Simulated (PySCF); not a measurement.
**Multinuclear NMR of C₄H₁₂ClNSi₃**

Mapped SMILES: `[CH3:1][C:2]#[C:3][C@@H:4]([SiH2:5][Cl:6])[N:7]([SiH3:8])[SiH3:9]`. Each H is labelled by its parent atom. Ha(Si5) is pro-R; Hb(Si5) is pro-S.

[PySCF 2.14.0 with density-fitted response routines: shielding tensors at PBE0/pcSseg-1 (GIAO); GFN2-xTB geometry; non-relativistic Hamiltonian; rapidly exchanging positions averaged; gas phase; single conformer]

Question: Where does ²⁹Si resonate?

Answer: 
```csv
atoms,environment,σ (ppm),δ (ppm)
Si5,"silicon bonded to C, Cl, 2 H",382.0,-34.0
Si8/Si9,"silicon bonded to N, 3 H",400.0,-48.8
```

Shieldings were converted by a linear fit to measured shifts: ²⁹Si: δ = 279.94 − 0.822σ (rms 8.9 ppm, 72 shifts, 25.8 ppm with the 6 outliers that the fit left out vs TMS, solution or neat liquid). Occasional misses reach two or three times the rms, and more in compound classes unlike the fitted ones.

On a 400 MHz spectrometer ²⁹Si resonates near 79.5 MHz, so 1 ppm is 79.5 Hz.

Question: Predict the ¹⁵N NMR data.

Answer: 
| atoms | environment | σ (ppm) | δ (ppm) |
| --- | --- | --- | --- |
| N7 | nitrogen bonded to C, 2 Si | 272.2 | -398.9 |

Shieldings were converted by a linear fit to measured shifts: ¹⁵N: δ = -148.07 − 0.921σ (rms 6.3 ppm, 71 shifts vs CH3NO2, solution or neat liquid). A few per cent of atoms miss by over 2 rms, more outside the fitted compound classes.

On a 500 MHz spectrometer ¹⁵N resonates near 50.7 MHz, so 1 ppm is 50.7 Hz.

Timing: the PBE0/pcSseg-1 NMR shielding run behind this (21 atoms in its input) took 67 s of wall time on one thread of Arm Neoverse V1, with a peak memory of 1.1 GiB. The host was shared, so the time is rough.
